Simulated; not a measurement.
Results of a calculation; reference values are marked as such.
Fr LXXIII, 15 electrons, occupied as [Ne] 3s2 3p3 (the NIST ground configuration).

Code: a radial shooting solver on a logarithmic mesh with Libxc functionals. Model: scalar-relativistic Kohn-Sham, LDA (Slater exchange, Perdew-Wang correlation), spin-polarised, spherical densities, finite nucleus; open shells are filled with parallel spins first (spin-orbit coupling, left out, can overturn this in heavy ions); Fermi nuclear charge, rms radius 5.6951 fm.

Energy parts (eV):
| part | energy |
|---|---|
| total | -481584.45 |
| kinetic | 575959.68 |
| electron-nucleus | -1092292.86 |
| Hartree | 39819.95 |
| exchange-correlation | -5071.23 |

Orbitals (lengths in bohr, moments of r in powers of bohr; r(max) is where P^2 peaks):
orbital  occ.  eigenvalue (eV)      <r^2>    r(max)  <1/r>
1s up       1        -107692.6  0.0003058  0.008962  111.3
1s down     1        -107677.3  0.0003057  0.008961  111.3
2s up       1        -24727.78   0.004509   0.05231  26.46
2s down     1        -24714.78   0.004506   0.05231  26.47
2p up       3        -21910.89   0.003893   0.04395  22.73
2p down     3        -21894.89   0.003890   0.04397  22.73
3s up       1        -9940.247    0.02560    0.1419  10.57
3s down     1        -9898.756    0.02564    0.1419  10.56
3p up       3        -9123.784    0.02589    0.1414  9.502
3p down     0        -9082.456    0.02594    0.1414  9.496

The highest occupied level is 3p up at -9123.8 eV. For comparison, the ionisation energy in NIST's Atomic Spectra Database is 8950 eV (theoretical). In exact Kohn-Sham theory the highest level is minus the ionisation energy, but local and semilocal functionals leave it too shallow, through self-interaction and a potential that decays too fast; potentials with the right tail come closer.

The calculation behind this took 0.16 s of wall time on one thread (processor not recorded).
